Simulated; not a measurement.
Frontier orbitals of CH₆AlNO.

```tsv
atom	x (Å)	y (Å)	z (Å)
N1	-0.786	-0.425	-0.007
C2	0.368	-0.469	0.962
O3	1.289	0.413	0.465
Al4	0.414	0.925	-0.997
H5	-1.643	-0.081	0.409
H6	-0.977	-1.317	-0.446
H7	0.743	-1.501	1.007
H8	0.001	-0.189	1.959
H9	-0.279	2.358	-0.971
H10	0.871	0.286	-2.383
```

The species carries charge 0 and has multiplicity 1. The bonds changed during the relaxation, so this is another structure than the one it started from. Geometry: relaxed with PBE0-D4/def2-TZVP. It is one conformer, not always the lowest. Basis def2-TZVPP, the Gaussian-basis code of the program.

```tsv
functional	HOMO (eV)	LUMO (eV)	gap (eV)
PBE	-5.71	-0.90	4.81
revPBE	-5.67	-0.82	4.85
PBE0	-7.12	-0.10	7.02
r2SCANh	-6.55	-0.07	6.48
r2SCAN0	-7.34	0.28	7.62
CAM-B3LYP	-8.54	0.69	9.23
ωB97M-V	-9.40	1.32	10.72
```

From PBE to PBE0 the HOMO moves by −1.41 eV and the LUMO by +0.81 eV, and with ωB97M-V by −3.70 and +2.23 eV, so the gap grows from 4.81 to 10.73 eV with exact exchange. A positive LUMO is unbound and depends on the basis.

Wall times of runs on this molecule (10 atoms): PBE0-D4/def2-TZVPP single point, 3.2 s; B97M-V/def2-TZVPP single point, 11 s; PBE0-D4/def2-TZVP relaxation, 27 s; PBE0-D4/def2-TZVP vibrational analysis, 2.2 min. They ran on 2 threads of Arm Neoverse V2. The hosts were shared with other jobs. The program was a development build.
